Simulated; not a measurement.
Reactions of `CSB(C)O`.

Gas-phase electronic energies from the program, PBE0-D4/def2-TZVP geometries. CCSD(T)/CBS adds triple-zeta CCSD(T) − MP2 to the extrapolated MP2 energy (def2 sets, frozen cores). This one scheme is used for every species. Functionals use def2-TZVPP. def2 core potentials past Kr. For Br, Ge, I, Se, Sn outer-core shells are correlated without core-valence functions, which leaves a few kJ/mol of doubt a bond. Scalar relativity is left out up to krypton. One conformer a species, not always the lowest.

| reaction | CCSD/CBS(def2) (kcal/mol) | ωB97X-V (kcal/mol) | CCSD(T)/CBS(def2) (kcal/mol) |
| --- | --- | --- | --- |
| `CSB(C)O` + `BOCN` → `CSB(C)N` + `BOCO` | 6.4 | 6.3 | 6.6 |
| `CSB(C)O` + HBr → `CB(O)Br` + CH₃SH | -5.1 | -4.4 | -4.5 |
| `CSB(C)O` + H₂Se → `CB(O)[SeH]` + CH₃SH | 1.6 | 2.6 | 2.0 |
| `CSB(C)O` + `[OH][SnH2][Br]` → `C[O][SnH2][Br]` + `CB(O)S` | 10.6 | 10.1 | 10.9 |
| `CSB(C)O` + `CNCN` → `CNCNC` + `CSBO` | 19.7 | 18.9 | 19.9 |
| `CSB(C)O` + `CCBCN` → `CB(O)CN` + `CCBSC` | -5.3 | -5.1 | -5.5 |
| `CSB(C)O` + `[SiH3]I` → `CB(O)[SiH2]I` + CH₃SH | 21.1 | 21.0 | 21.2 |
| `CSB(C)O` + `BBC[SiH3]` → `BB(C)C[SiH3]` + `CSBO` | 1.6 | 1.7 | 1.5 |
| `CSB(C)O` + `[NH2][GeH2][F]` → `C[NH][GeH2][F]` + `CB(O)S` | 6.8 | 6.7 | 7.2 |

Largest T1 diagnostic: 0.013, for `BOCO`.

Wall-clock times of runs on species here: CCSD(T)/def2-TZVPP single point (24 runs), 0.89 s to 16 min each. They ran on 2 to 4 threads of various AMD EPYC, Arm Neoverse and Intel Xeon processors (where recorded), plus one NVIDIA H100 GPU for one of the runs. Some shared hosts and GPUs; development build.
